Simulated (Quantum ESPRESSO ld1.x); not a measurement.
Input (ld1.x (Quantum ESPRESSO 7.5)):

```
 &input
    atom='Cf',
    iswitch=1,
    rel=1,
    dft='REVPBE',
    config='[Xe] 4f14 5d4',
    verbosity='high',
    prefix='ld1',
    max_out_wfc=37,
    file_charge='ld1.rho',
 /
```

Command: `OMP_NUM_THREADS=1 ld1.x < ld1.in > ld1.out`

It prints:

```
     Program LD1 v.7.5 starts

     --------------------------- All-electron run ----------------------------

     scalar relativistic calculation

     atomic number is 98.00
     dft =REVPBE   lsd =0 sic =0 latt =0  beta=0.20 tr2=1.0E-14
     Exchange-correlation= REVPBE
                           (   1   4   4   4   0   0   0)
     mesh =2149 r(mesh) =  99.38811 a.u. xmin = -8.00 dx = 0.00800
     1 Ry =  13.60569312 eV, c = 137.03599908

     n l     nl                  e(Ry)          e(Ha)          e(eV)
     1 0     1S 1( 2.00)  -10034.569674896   -5017.284837448-136527.2756179
     2 0     2S 1( 2.00)   -1963.859183476    -981.929591738 -26719.6653871
     2 1     2P 1( 6.00)   -1598.844092885    -799.422046443 -21753.3820793
     3 0     3S 1( 2.00)    -542.628429538    -271.314214769  -7382.8358921
     3 1     3P 1( 6.00)    -442.857400965    -221.428700483  -6025.3818948
     4 0     4S 1( 2.00)    -178.759376171     -89.379688086  -2432.1452150
     4 1     4P 1( 6.00)    -146.113408711     -73.056704356  -1987.9742001
     3 2     3D 1(10.00)    -365.503491607    -182.751745804  -4972.9283422
     5 0     5S 1( 2.00)     -75.472989584     -37.736494792  -1026.8623354
     5 1     5P 1( 6.00)     -64.188091202     -32.094045601   -873.3234710
     4 2     4D 1(10.00)    -116.534955865     -58.267477933  -1585.5388476
     4 3     4F 1(14.00)     -86.406574899     -43.203287450  -1175.6213419
     5 2     5D 1( 4.00)     -52.994270786     -26.497135393   -721.0237856

     final scf error:  4.5E-15 reached in  29 iterations

     Etot =  -65367.447710 Ry,  -32683.723855 Ha, -889369.433770 eV

     Ekin =   79515.775932 Ry,   39757.887966 Ha, 1081867.245762 eV
     Encl = -164208.610212 Ry,  -82104.305106 Ha,-2234171.958692 eV
     Eh   =   20331.843542 Ry,   10165.921771 Ha,  276628.823854 eV
     Exc  =   -1006.456971 Ry,    -503.228486 Ha,  -13693.544694 eV

     normalization and overlap integrals

     s(1S/1S) =  1.000000  <r> =   0.0124  <r2> =    0.0002  r(max) =   0.0072
     s(1S/2S) = -0.063832
     s(1S/3S) = -0.027752
     s(1S/4S) = -0.014272
     s(1S/5S) = -0.007711
     s(2S/2S) =  1.000000  <r> =   0.0519  <r2> =    0.0032  r(max) =   0.0438
     s(2S/3S) = -0.018534
     s(2S/4S) = -0.009051
     s(2S/5S) = -0.004827
     s(2P/2P) =  1.000000  <r> =   0.0494  <r2> =    0.0030  r(max) =   0.0382
     s(2P/3P) = -0.013637
     s(2P/4P) = -0.006381
     s(2P/5P) = -0.003370
     s(3S/3S) =  1.000000  <r> =   0.1341  <r2> =    0.0206  r(max) =   0.1238
     s(3S/4S) = -0.006779
     s(3S/5S) = -0.003461
     s(3P/3P) =  1.000000  <r> =   0.1399  <r2> =    0.0227  r(max) =   0.1289
     s(3P/4P) = -0.005486
     s(3P/5P) = -0.002771
     s(4S/4S) =  1.000000  <r> =   0.2875  <r2> =    0.0932  r(max) =   0.2756
     s(4S/5S) = -0.002579
     s(4P/4P) =  1.000000  <r> =   0.3122  <r2> =    0.1106  r(max) =   0.2961
     s(4P/5P) = -0.002122
     s(3D/3D) =  1.000000  <r> =   0.1277  <r2> =    0.0190  r(max) =   0.1055
     s(3D/4D) = -0.004039
     s(3D/5D) = -0.001945
     s(5S/5S) =  1.000000  <r> =   0.5654  <r2> =    0.3561  r(max) =   0.5527
     s(5P/5P) =  1.000000  <r> =   0.6234  <r2> =    0.4339  r(max) =   0.6084
     s(4D/4D) =  1.000000  <r> =   0.3217  <r2> =    0.1188  r(max) =   0.2985
     s(4D/5D) = -0.001675
     s(4F/4F) =  1.000000  <r> =   0.3102  <r2> =    0.1114  r(max) =   0.2544
     s(5D/5D) =  1.000000  <r> =   0.6792  <r2> =    0.5180  r(max) =   0.6590

     ------------------------ End of All-electron run ------------------------
```

Run on one thread of a shared host, so times are rough (Intel(R) Xeon(R) Processor @ 2.60GHz): 0.7 s of CPU time, 0.72 s wall, 29 iterations on 2149 mesh points.
